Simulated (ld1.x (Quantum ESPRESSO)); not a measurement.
Configuration tests for Sr (PAW)

* Element: strontium (Sr)
* Generator: ld1.x (Quantum ESPRESSO) 7.5
* Type: PAW
* Functional: revPBE
* Relativity: scalar-relativistic
* Frozen core: [Ar] 3d10
* Valence charge: 10
* Reference configuration: 4s2 4p6 4d0 5s0 5p0 (charge +2)
* Partial waves: 4s (bound): rcut 1.90, rcutus 2.20 bohr; 5s (bound, empty): rcut 1.90, rcutus 2.20 bohr; 4p (bound): rcut 2.25, rcutus 2.45 bohr; 5p (bound, empty): rcut 2.25, rcutus 2.45 bohr; 4d (bound, empty): rcut 2.85, rcutus 3.55 bohr; 4d channel at 4.1 Ry: rcut 2.85, rcutus 3.55 bohr
* Local potential: all-electron potential smoothed inside 1.65 bohr (lloc = -1)
* Core correction: Bessel-smoothed model core inside 1.75 bohr
* Augmentation charge: PSQ, inside the norm-conserving radii

Energies are relative to the spin-unpolarised reference configuration 4s2 4p6 4d0 5s0 5p0; without spin polarisation the order of configurations can differ from experiment.

Its overlap operator is not positive definite in a basis up to 400 Ry (lowest eigenvalue p -0.15), so the file is unfit for use: the generalised eigenproblem breaks down once the basis is large enough, and its test numbers describe a broken file.

```
  valence configuration  charge  ΔE all-electron (eV)  error AE − PS (meV)
    4s2 4p6 4d0 5s2 5p0       0               -16.721                 +1.3
    4s2 4p6 4d0 5s1 5p0      +1               -10.903                 +0.8
  4s2 4p6 4d0 5s1.5 5p0    +0.5               -14.407                 +1.1
    4s2 4p6 4d0 5s1 5p1       0               -14.466                 +1.3
4s2 4p6 4d0.5 5s1.5 5p0       0               -15.580                  -11
    4s2 4p6 4d1 5s0 5p0      +1                -9.180                  -19
    4s2 4p6 4d0 5s0 5p2       0               -12.129                 +1.5
```

The ghost test of this file was not conclusive.

Time and hardware: the calculation behind this took 2.6 s of wall time on one thread (processor not recorded).
